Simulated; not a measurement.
Values are calculated unless marked as measured or tabulated.
Species: Mo13+. Configuration: [Ar] 3d10 4s1.

Level of theory: scalar-relativistic Kohn-Sham, PBEsol, spin-polarised, spherical densities, finite nucleus; open shells are filled with parallel spins first (spin-orbit coupling, left out, can overturn this in heavy ions); Fermi nuclear charge, rms radius 4.4091 fm (a radial shooting solver on a logarithmic mesh with Libxc functionals).

Energy parts (Ry):
| part | energy |
|---|---|
| total | -7978.83974 |
| kinetic | 8229.61220 |
| electron-nucleus | -18626.24459 |
| Hartree | 2643.27694 |
| exchange-correlation | -225.48429 |

Orbitals (lengths in bohr, moments of r in powers of bohr; r(max) is where P^2 peaks; r(90%) holds 90 % of the orbital's charge):
| orbital | occ. | eigenvalue (Ry) | r(max) | r(90%) | <r> | <r^2> |
|---|---|---|---|---|---|---|
| 1s up | 1 | -1476.887 | 0.02288 | 0.0630 | 0.03518 | 0.001670 |
| 1s down | 1 | -1476.864 | 0.02288 | 0.0630 | 0.03518 | 0.001670 |
| 2s up | 1 | -226.0367 | 0.1296 | 0.237 | 0.1537 | 0.02783 |
| 2s down | 1 | -226.0207 | 0.1296 | 0.237 | 0.1537 | 0.02783 |
| 2p up | 3 | -204.3494 | 0.1035 | 0.218 | 0.1339 | 0.02189 |
| 2p down | 3 | -204.3330 | 0.1035 | 0.218 | 0.1339 | 0.02189 |
| 3s up | 1 | -54.61389 | 0.3823 | 0.628 | 0.4256 | 0.2072 |
| 3s down | 1 | -54.57895 | 0.3823 | 0.627 | 0.4253 | 0.2069 |
| 3p up | 3 | -47.47770 | 0.3753 | 0.642 | 0.4258 | 0.2106 |
| 3p down | 3 | -47.43996 | 0.3753 | 0.641 | 0.4254 | 0.2100 |
| 3d up | 5 | -35.89402 | 0.3192 | 0.645 | 0.4061 | 0.1969 |
| 3d down | 5 | -35.85490 | 0.3191 | 0.644 | 0.4053 | 0.1960 |
| 4s up | 1 | -21.60800 | 0.9133 | 1.36 | 0.9594 | 1.032 |
| 4s down | 0 | -21.33941 | 0.9114 | 1.36 | 0.9575 | 1.028 |

The highest occupied level is 4s up at -293.99 eV. Spin moment in Bohr magnetons: 1. The density falls to 0.001 e/bohr^3 at r = 1.84 bohr.

Time and hardware: the run behind this needed 0.2 s of wall time on one thread (processor not recorded).
